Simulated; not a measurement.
Correlation energies from several functionals, in hartree. Species: Ba+ [Xe] 6s1; Cd [Kr] 4d10 5s2; Cd+ [Kr] 4d10 5s1; Cr+ [Ar] 3d5; Eu+ [Xe] 4f7 6s1. Method: non-relativistic Kohn-Sham, r2SCAN, spin-polarised, spherical densities, point nucleus; meta-GGA in the generalised Kohn-Sham scheme; computed with a radial shooting solver on a logarithmic mesh with Libxc functionals. Every spin shell is full or empty, so the densities are truly spherical. Functionals are evaluated on that one density, not self-consistently.

| functional | Ba+ | Cd | Cd+ | Cr+ | Eu+ |
|---|---|---|---|---|---|
| PW92 | -5.3192 | -4.5516 | -4.5078 | -1.9225 | -6.1349 |
| VWN5 | -5.3419 | -4.5714 | -4.5278 | -1.9322 | -6.1613 |
| PZ | -5.3199 | -4.5497 | -4.5051 | -1.9121 | -6.1275 |
| Wigner | -2.9135 | -2.5602 | -2.5021 | -1.1114 | -3.2306 |
| Chachiyo | -5.2519 | -4.4904 | -4.4476 | -1.8854 | -6.0523 |
| PBEsol | -3.3754 | -2.8717 | -2.8411 | -1.1285 | -3.9428 |
| LYP | -2.8065 | -2.4248 | -2.3922 | -1.0077 | -3.2177 |
| P86 | -3.3921 | -2.8766 | -2.8420 | -1.1076 | -3.9545 |
| PW91 | -3.2266 | -2.7390 | -2.7135 | -1.0691 | -3.7730 |
| AM05 | -4.9635 | -4.2360 | -4.1983 | -1.7627 | -5.7470 |
| OP (B88) | -2.7261 | -2.3504 | -2.3254 | -0.97041 | -3.1340 |
| TPSS | -2.9873 | -2.5390 | -2.5124 | -0.98223 | -3.5003 |
| Tao-Mo | -2.8892 | -2.4489 | -2.4254 | -0.92202 | -3.4045 |

Run times: 5 timed runs behind this took 0.14 to 0.25 s of wall time each (median 0.21 s), on one thread of Arm Neoverse V2. The hosts were shared with other jobs, which can slow a run.
